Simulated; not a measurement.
The input (input.yaml):

```yaml
crystal:
  periodic: [false, false, false]
  atoms:
    - { symbol: C, position_ang: [-1.5445, -0.1818, 0.4022] }
    - { symbol: Al, position_ang: [0.223, -0.7815, 0.8857] }
    - { symbol: O, position_ang: [1.7002, -0.1839, -0.0631] }
    - { symbol: C, position_ang: [1.7766, 0.7219, -1.122] }
    - { symbol: O, position_ang: [0.6194, 1.1888, -1.5543] }
    - { symbol: H, position_ang: [-1.8101, -0.4021, -0.662] }
    - { symbol: H, position_ang: [-1.6101, 0.9688, 0.4993] }
    - { symbol: H, position_ang: [-2.3056, -0.5856, 1.0539] }
    - { symbol: H, position_ang: [0.4023, -1.7917, 2.1366] }
    - { symbol: H, position_ang: [2.632, 0.9961, -1.5733] }
basis:
  gaussian: { orbitals: def2-mTZVP }
hamiltonian:
  xc: pbe0
  dispersion: d4
relax:
  f_tol: 0.02
  max_steps: 50
```

Command:

```bash
$ dft run input.yaml --threads 2 --pin off --max-ram 3072MiB --backend cpu --events-out ev --progress --plain --runs-dir out
```

Hardware: 2 threads of Intel(R) Xeon(R) Platinum 8488C (Sapphire Rapids), with other jobs on the host.

Problem. Roughly how long does this run take, and how much memory?

Solution. 77 s, with a peak of 0.29 GiB, for 32 ionic steps.
